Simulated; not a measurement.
`[SiH3]C1=CO[SiH2]1` + `[OH][Ga]([OH])[F]` → `[OH][Ga]([F])[O][SiH3]` + `C1=C[SiH2]O1`  (ligand exchange at the Si–C bond)

Program: an electronic-structure code. Geometries: PBE0-D4/def2-TZVP. ΔE: electronic, gas phase. CCSD(T)/CBS is the MP2 limit (def2-TZVPP, def2-QZVPP) plus CCSD(T) − MP2 in def2-TZVPP, frozen cores. DFT in def2-TZVPP. For Ga outer-core shells are correlated without core-valence functions, which leaves a few kJ/mol of doubt a bond. Scalar relativity is left out up to krypton. Each species was taken in one conformer, which may not be the lowest.

`[SiH3]C1=CO[SiH2]1`:

Z-matrix (Å, degrees):
```
Si
O 1 1.717
C 1 2.125 2 40.1
C 1 1.839 2 79.1 3 -0.0
H 1 1.482 2 111.8 3 -118.0
H 1 1.482 2 111.8 3 118.0
H 3 1.089 1 169.9 2 -0.0
Si 4 1.831 1 148.6 2 180.0
H 8 1.488 4 111.1 1 59.8
H 8 1.489 4 109.4 1 -180.0
H 8 1.488 4 111.1 1 -59.8
```

`[OH][Ga]([OH])[F]`:

```xyz
6

O     0.191   -1.471    0.258
Ga   -0.284    0.216    0.022
O     0.838    1.472   -0.496
F    -1.940    0.674    0.312
H    -0.535   -2.033    0.541
H     1.729    1.143   -0.636
```

`[OH][Ga]([F])[O][SiH3]`:

```xyz
9

O     2.126   -0.113    1.984
Ga    0.923    0.448    0.828
F     0.742    2.162    0.537
O    -0.105   -0.668   -0.043
Si   -1.300   -0.613   -1.165
H     2.617    0.608    2.387
H    -2.455    0.181   -0.667
H    -1.737   -2.005   -1.432
H    -0.809    0.001   -2.428
```

`C1=C[SiH2]O1`:

Cartesian coordinates in Å:
```
C 0.296 0.293 1.057
C -0.324 0.957 0.066
Si -0.096 -0.616 -0.840
O 0.618 -0.992 0.673
H 0.578 0.579 2.068
H -0.694 1.967 0.061
H -1.261 -1.485 -1.133
H 0.882 -0.703 -1.951
```

| level | ΔE (kJ/mol) |
| --- | --- |
| PBE0-D4 | -65.6 |
| r2SCAN | -71.9 |
| MP2/def2-QZVPP | -74.3 |
| HF/CBS(def2) | -99.8 |

**Question.** What does CCSD(T)/CBS give? (Best estimate.)

**Answer.** The calculation gave: -75.1 kJ/mol. The listed levels differ from it by 9.5, 3.2, 0.8, -24.7 kJ/mol.

Largest T1 diagnostic among the species: 0.014.

In def2-TZVPP, CCSD(T) changes the Hartree–Fock value by +21.5 kJ/mol (the triples alone add +4.0 kJ/mol) and MP2 changes it by +23.5 kJ/mol. From PBE to PBE0 (25 % exact exchange), in def2-TZVPP and without D4, ΔE moves by −6.6 kJ/mol.

CCSD(T)/CBS has its own doubt, a few kJ/mol and more with outer-core shells, so smaller differences from it don't rank the levels.

Wall times of runs on species here (6 to 11 atoms): PBE0-D4/def2-TZVPP single point (4 runs), 3 to 5.5 s each; MP2/def2-QZVPP single point (4 runs), 17 to 23 s each; PBE0-D4/def2-TZVP relaxation (4 runs), 25 s to 2.6 min each; CCSD(T)/def2-TZVPP single point (4 runs), 53 s to 2.3 min each; PBE0-D4/def2-TZVP vibrational analysis (3 runs), 1.7 to 1.8 min each. They ran on 2 to 4 threads of Arm Neoverse V1 or Intel Xeon Platinum 8488C (where recorded). Some hosts were shared, and the program was a development build.
